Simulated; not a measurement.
A rate constant, worked out

An elementary step of GeH4O, closed shell (GeH₄O ([OH2][GeH2]) → GeH₂O ([OH][GeH]) + H₂; Ge–H, H–O broken or loosened, Ge–O, H–H formed or tightened). The start structure is the reactant molecule, and the electronic barrier above it is 1.027 eV by CCSD(T) at an estimated basis limit (MP2 extrapolated from triple and quadruple zeta, plus CCSD(T) − MP2 in triple zeta). Computed with an electronic-structure code (basis: def2-TZVPP and def2-QZVPP); correlated methods freeze the cores. Filled d shells of the heavier atoms are correlated. The def2 sets are not built for correlating such inner shells, so the correlated values are less sure here. Extrapolation: Hartree–Fock as exp(−7.88 √X), correlation as X^−2.97. Harmonic wavenumbers at PBE0-D4/def2-TZVP, in cm⁻¹:

Start: 110, 266, 417, 469, 650, 717, 923, 1616, 1860, 1907, 3820, 3922.

Saddle: 1273i, 518, 531, 650, 801, 861, 947, 1267, 1745, 1882, 1951, 3862.

Question: Work out the transition-state-theory rate constant at 800 K from these numbers alone (harmonic vibrations; rotation, path degeneracy and anharmonicity left out), and the Wigner tunnelling factor. Use 1 cm⁻¹ = 1.2398 × 10⁻⁴ eV and k_B = 8.617 × 10⁻⁵ eV/K.

Answer: Zero-point energies, half the sums: start 16677/2 cm⁻¹ = 1.0338 eV; saddle, real modes only, 15015/2 cm⁻¹ = 0.9308 eV.
Barrier with zero-point energy: 1.027 + 0.9308 − 1.0338 = 0.9240 eV.
k_BT = 0.06894 eV, so the barrier is 13.40 k_BT.
Vibrational partition functions from the zero-point level, ln q = −Σ ln(1 − exp(−hν/k_BT)): start 4.919, saddle 2.287.
k = (k_BT/h) exp(ln q‡ − ln q) exp(−E0/k_BT), with log₁₀(k_BT/h in s⁻¹) = 13.22: log₁₀ k = 13.22 + (-2.632 − 13.40)/2.3026 = 6.26, so k ≈ 2 × 10^(6) s⁻¹.
Wigner factor: 1 + (hν‡/k_BT)²/24 = 1 + (2.29)²/24 = 1.22. A change of 1 kcal/mol (0.043 eV) in the barrier would change k by a factor of 1.9 at this temperature.

No T1 diagnostic of these runs exceeds 0.016.

Labels in which every atom is bracketed show which atoms are joined, not bond orders.

For scale, one of the runs: CCSD(T)/def2-TZVPP, 135 basis functions, launched by `dft run in.yaml --threads 2 --pin off --events-out ev --progress --plain --max-ram 4352MiB`. Time: 14 s of wall clock on 2 CPU threads of an Arm Neoverse V2; the host was shared. Peak host memory: 0.72 GiB.
